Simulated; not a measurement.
## One elementary step

Start structure (C₂H₇InO, singlet), relaxed at PBE0-D4/def2-TZVP:

```tsv
atom	x (Å)	y (Å)	z (Å)
In1	0.0893	-0.0120	-0.2286
O2	0.7024	-0.5823	-2.0525
C3	0.4741	2.0758	0.0172
H4	0.9441	2.4536	-0.8904
C5	-0.7555	-1.6060	0.9369
H6	0.5634	-1.5128	-2.2391
H7	-0.4552	2.6190	0.1955
H8	1.1372	2.2478	0.8664
H9	-1.1243	-1.2505	1.8988
H10	0.0044	-2.3704	1.1095
H11	-1.5798	-2.0624	0.3862
```

The step: C₂H₇InO ([CH3][In]([CH3])[OH]) → C₂H₅In ([CH2][In][CH3]) + H₂O; bonds formed: O2–H4; bonds broken: In1–O2, C3–H4. Basis: def2-TZVPP and def2-QZVPP; cores frozen in the correlated methods. Filled d shells of the heavier atoms are correlated. Core potentials replace the inner electrons of the atoms past krypton. The def2 sets are not built for correlating such inner shells, so the correlated values are less sure here. Extrapolation: Hartree–Fock as exp(−7.88 √X), correlation as X^−2.97. Energies below are by CCSD(T) at an estimated basis limit (MP2 extrapolated from triple and quadruple zeta, plus CCSD(T) − MP2 in triple zeta).

Question: What are the electronic barrier and the energy of the step, from the start structure to the end structure? (An estimate is asked for; the value comes from the calculation.)

Answer: Computed: Barrier 2.338 eV; step energy 2.188 eV (uphill); reverse barrier, their difference, 0.150 eV. Barrier and step energy count from the start structure, the reverse barrier from the end structure.

The saddle point: One imaginary mode of 434i cm⁻¹.
```json
{"pair": "O2–H4", "start (Å)": "3.26", "saddle (Å)": "1.09", "end (Å)": "0.99"}
{"pair": "In1–O2", "start (Å)": "2.01", "saddle (Å)": "2.36", "end (Å)": "2.56"}
{"pair": "C3–H4", "start (Å)": "1.09", "saddle (Å)": "1.64", "end (Å)": "2.10"}
```

Zero-point energy (harmonic, PBE0-D4): ZPE is 2.280 eV at the start and 2.156 eV at the saddle, so the barrier goes from 2.338 to 2.214 eV.

No T1 diagnostic of these runs exceeds 0.016. The restricted Hartree–Fock reference is unstable towards an unrestricted one at one or more of these structures.

Labels in which every atom is bracketed show which atoms are joined, not bond orders.

For scale, one of the runs: CCSD(T)/def2-TZVPP, 241 basis functions, launched by `dft run in.yaml --threads 8 --pin off --events-out ev --progress --plain --max-ram 19148MiB`. Hardware: 8 CPU threads of an Arm Neoverse N1, shared host. Wall time 2.4 min; peak host memory 5.2 GiB.
